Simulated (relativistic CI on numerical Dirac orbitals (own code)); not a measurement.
## What each ingredient does to the levels of Mc⁴²⁺

Base calculation: Dirac-Coulomb-Breit CI, orbitals from a KLI potential per configuration, model QED (radiative potential, 1s self-energy scaled to tabulated hydrogen-like ionisation energies up to Z = 110 and extrapolated), unscaled Slater integrals.

CI space (outside the closed core [Kr] 4d10 4f14): 5s2 5p6 5d5, 5s2 5p6 5d4 5f, 5s2 5p5 5d6, 5s2 5p6 5d4 5g, 5s2 5p6 5d4 6s, 5s2 5p5 5d5 5f, 5s 5p6 5d6, 5s2 5p6 5d3 5f 6s, 5s2 5p6 5d4 6p, 5s2 5p5 5d5 5g, 5s 5p6 5d5 5f, 5s2 5p6 5d3 6s 6p, 5s2 5p6 5d4 7s, 5s2 5p6 5d3 6s2, 5s2 5p6 5d2 5f 6s2, 5s2 5p6 5d2 5g 6s2, 5s2 5p5 5d3 5f 6s2, 5p6 5d7, 5p5 5d8, 5p5 5d7 5f. Double excitations out of closed p, d and f shells are left out; levels of such configurations are missing from the list, as are those of other unlisted configurations, and high levels can miss mixing partners. These lack a partner that the ground configuration has and come out too high: 5s2 5p5 5d5 5g.

Variants: (1) valence Slater integrals scaled by 0.9; (2) Breit term removed; (3) QED terms removed. Shifts of the energy above 5s2 5p6 5d5 2D_5/2, in cm⁻¹, for the lowest level and the first level of each name with at least 55 % of one term (blank where a level changes its place among those of its configuration and J or its character, or is not in the variant):

| Level | Base | Δ(1) | Δ(2) | Δ(3) |
| --- | --- | --- | --- | --- |
| 5s2 5p6 5d5 2D_5/2 | 0 | 0 | 0 | 0 |
| 5s2 5p6 5d5 2D_3/2 | 468444 | -9068 | +5259 | -632 |
| 5s2 5p6 5d5 4G_9/2 | 728894 | +1971 | +11460 | -1229 |
| 5s2 5p6 5d5 2I_13/2 | 740745 | +861 | +12272 | -1230 |
| 5s2 5p6 5d5 4D_1/2 | 741890 | +717 | +10685 | -1232 |
| 5s2 5p6 5d5 2G_7/2 | 773743 | -2427 | +11421 | -1231 |
| 5s2 5p6 5d5 4F_5/2 | 781128 | -3494 | +10749 | -1236 |
| 5s2 5p6 5d5 2P_3/2 | 865295 | -11588 | +10629 | -1231 |

At this charge energies of transitions that change n are usually good to better than 1 %, and those within a shell (Δn = 0) to a few per cent.

Ionisation energy from the two ground configurations alone: base 1585.98 eV; Breit term removed 1586.9 eV.

LS names give the leading component of a level, which can be under half, so a name can repeat, a term be missing and a line seem to break the LS rules.

Run times: 4 timed runs behind this needed 16 to 17 s of wall time each, on one thread of Arm Neoverse V1. The hosts were shared with other jobs.
